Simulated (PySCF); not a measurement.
## Core-level binding energies of `OCC[SiH3]`

Compound: C₂H₈OSi.
Bonds: O1–C2, C2–C3, C3–Si4. Hydrogens: H5 on O1; H6, H7 on C2; H8, H9 on C3; H10, H11, H12 on Si4.

Theory: delta-SCF UKS SCAN, pcX-2 on the ionised atom, pcseg-1 elsewhere, spin-free X2C in PySCF. These are vertical core ionisation energies against the vacuum level, from separate self-consistent calculations with and without the core hole.

What binding energy does each computed site have?

```csv
atom(s),bonded to,level,binding energy (eV),2p1/2 (eV),above the level's lowest (eV),count
Si4,C and 3 H,Si 2p3/2,106.59,107.21,0.00,1
C3,"C, 2 H and Si",C 1s,290.38,–,0.00,1
C2,"O, C and 2 H",C 1s,292.32,–,+1.94,1
O1,C and H,O 1s,538.84,–,0.00,1
Si4,C and 3 H,Si 1s,1846.33,–,0.00,1
```

Lowest listed C 1s: C3, bonded to C, 2 H and Si. Highest, 1.94 eV above it: C2, bonded to O, C and 2 H. Summing the Pauling electronegativity differences to the bonded atoms, each weighted by its formal bond order, gives -1.35 for the lowest site and +0.19 for the highest.

Which photon wavelength matches the C 1s of C3 threshold?

λ = hc/E = 12398.42 eV Å / 290.38 eV = 42.697 Å.

Express the binding energy of C 1s of C3 in atomic units and per mole.

290.38 eV = 10.6713 Eh = 28017 kJ/mol.

Spin–orbit coupling isn't in the SCF: each 2p doublet comes from a relaxed spin-free hole plus a matrix of the shell (mean-field spin–orbit coupling and the ground-state 2p splitting), with 2p3/2 averaged over its two sublevels. 2p1/2 minus 2p3/2 (ligand field included): Si 0.62 eV. Isolated species at its PBE0-D3(BJ)/def2-SVP geometry (one conformer only).

Conformer computed: `[OH:1][CH2:2][CH2:3][SiH3:4]`: O1–C2–C3–Si4 -46°, H–O1–C2–C3 -61°.

The PySCF run behind this (12 atoms in its input) took 30 s of wall time on one thread (processor not recorded).
